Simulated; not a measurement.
The numbers below are computed, except where a source is named.
Bh4+, 103 electrons, occupied as [Rn] 5f14 6d3.

Code: a radial shooting solver on a logarithmic mesh with Libxc functionals. Model: Dirac Kohn-Sham, AM05, spin-unpolarised, spherical densities, point nucleus; open shells are shared between the two j in proportion to 2j + 1.

Energy parts (eV):
part                       energy
total                 -1139147.88
kinetic                1573673.67
electron-nucleus      -3103766.76
Hartree                 407868.10
exchange-correlation    -16922.89

Orbitals (lengths in bohr, moments of r in powers of bohr):
orbital  occ.  eigenvalue (eV)       <r^4>  small-component weight
1s1/2       2        -170094.1   8.199e-08                1.85e-01
2s1/2       2        -33840.04  0.00001018                4.51e-02
2p1/2       2        -32744.64   5.519e-06                4.52e-02
2p3/2       4        -24334.20  0.00001447                3.52e-02
3s1/2       2        -8968.173   0.0003653                1.57e-02
3p1/2       2        -8479.562   0.0003012                1.57e-02
3p3/2       4        -6466.444   0.0006041                1.27e-02
3d3/2       4        -5758.457   0.0003672                1.26e-02
3d5/2       6        -5396.435   0.0004405                1.20e-02
4s1/2       2        -2517.170    0.006959                6.04e-03
4p1/2       2        -2289.790    0.006840                5.93e-03
4p3/2       4        -1726.740     0.01253                4.78e-03
4d3/2       4        -1387.607     0.01210                4.56e-03
4d5/2       6        -1292.823     0.01406                4.31e-03
4f5/2       6        -846.1050     0.01205                3.97e-03
4f7/2       8        -818.7741     0.01293                3.86e-03
5s1/2       2        -649.1706      0.1054                2.22e-03
5p1/2       2        -551.9725      0.1185                2.10e-03
5p3/2       4        -396.4707      0.2195                1.64e-03
5d3/2       4        -259.3017      0.3091                1.41e-03
5d5/2       6        -236.8957      0.3656                1.31e-03
5f5/2       6         -79.6582       1.102                8.60e-04
5f7/2       8         -75.5473       1.233                8.22e-04
6s1/2       2        -139.3593       2.124                5.97e-04
6p1/2       2        -107.3989       3.032                5.05e-04
6p3/2       4         -78.7874       6.418                3.48e-04
6d3/2     1.2         -43.6233       19.11                2.02e-04
6d5/2     1.8         -41.2102       23.03                1.83e-04

The highest occupied level is 6d5/2 at -41.210 eV. Summed over all electrons, <r^2> = 46.98 bohr^2, which gives a Langevin (diamagnetic) susceptibility term of -37.2 x 10^-6 cm^3/mol. The density falls to 0.001 e/bohr^3 at r = 3.41 bohr.

Cost: the calculation behind this took 0.3 s (wall time) on one thread (processor not recorded).
